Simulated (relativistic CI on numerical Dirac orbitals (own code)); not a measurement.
# Inner-shell lines of Tm55+

Method of calculation: Dirac-Coulomb-Breit CI, orbitals from a KLI potential per configuration, model QED (radiative potential, 1s self-energy scaled to tabulated hydrogen-like ionisation energies), unscaled Slater integrals (own radial code, finite nucleus).

Configurations in the expansion (outside the closed core 2s2 2p6): 1s²3s²3p², 1s3s²3p³, 1s3s²3p²4p, 1s3s3p⁴, 1s²3s3p³, 1s3s3p³4p. Levels of other configurations are missing.

The table holds the strongest lines. The upper levels have an inner-shell vacancy. Auger decay, open to those above the ionisation limit, is not computed, and radiative decays to configurations outside the model are missing too. Absolute energies can be off by a few tenths of a per cent, so close lines can change order. LS names give the leading component, which can be well under half, for lower levels too. Brackets number the levels in order of energy.

| λ (Å) | Upper | Lower | A (s⁻¹) | gA (s⁻¹) |
| --- | --- | --- | --- | --- |
| 0.213593 | 1s3s²3p³ ³P°2 [16] | 1s²3s²3p² ¹D2 [3] | 1.31e+15 | 6.54e+15 |
| 0.213584 | 1s3s²3p³ ⁵S°2 [18] | 1s²3s²3p² ³P2 [6] | 1.07e+15 | 5.36e+15 |
| 0.21356 | 1s3s²3p³ ³P°2 [16] | 1s²3s²3p² ³P1 [2] | 1.36e+15 | 6.81e+15 |
| 0.213552 | 1s3s²3p³ ¹P°1 [17] | 1s²3s²3p² ¹D2 [3] | 2.37e+15 | 7.12e+15 |
| 0.213552 | 1s3s²3p³ ³D°3 [19] | 1s²3s²3p² ³P2 [6] | 1.82e+15 | 1.28e+16 |
| 0.213545 | 1s3s²3p³ ³S°1 [20] | 1s²3s²3p² ³P2 [6] | 1.90e+15 | 5.70e+15 |
| 0.212684 | 1s3s3p⁴ ⁵P3 [24] | 1s²3s3p³ ³P°2 [4] | 1.17e+15 | 8.18e+15 |
| 0.212617 | 1s3s²3p³ ³D°3 [19] | 1s²3s²3p² ¹D2 [3] | 1.02e+15 | 7.12e+15 |
| 0.212613 | 1s3s²3p³ ¹P°1 [17] | 1s²3s²3p² ³P0 [1] | 3.77e+15 | 1.13e+16 |
| 0.212607 | 1s3s3p⁴ ³D1 [27] | 1s²3s3p³ ³D°1 [5] | 5.11e+15 | 1.53e+16 |
| 0.212589 | 1s3s3p⁴ ³P2 [25] | 1s²3s3p³ ³P°2 [4] | 4.92e+15 | 2.46e+16 |
| 0.212578 | 1s3s²3p³ ³S°1 [20] | 1s²3s²3p² ³P1 [2] | 4.67e+15 | 1.40e+16 |
| 0.212557 | 1s3s²3p³ ¹D°2 [21] | 1s²3s²3p² ¹D2 [3] | 4.54e+15 | 2.27e+16 |
| 0.212541 | 1s3s²3p³ ³P°1 [22] | 1s²3s²3p² ¹D2 [3] | 2.40e+15 | 7.19e+15 |
| 0.212532 | 1s3s²3p³ ³P°2 [30] | 1s²3s²3p² ³P2 [6] | 2.98e+15 | 1.49e+16 |
| 0.212531 | 1s3s3p⁴ ³S1 [26] | 1s²3s3p³ ³P°2 [4] | 2.48e+15 | 7.45e+15 |
| 0.212494 | 1s3s²3p³ ¹P°1 [31] | 1s²3s²3p² ³P2 [6] | 4.66e+15 | 1.40e+16 |
| 0.204032 | 1s3s²3p²4p ³D°3 [66] | 1s²3s²3p² ¹D2 [3] | 8.10e+14 | 5.67e+15 |
| 0.203999 | 1s3s²3p²4p ³P°2 [101] | 1s²3s²3p² ³P2 [6] | 1.35e+15 | 6.77e+15 |
| 0.203989 | 1s3s²3p²4p ³D°3 [104] | 1s²3s²3p² ³P2 [6] | 1.08e+15 | 7.54e+15 |

The calculation behind this needed 1 s on one thread (processor not recorded).
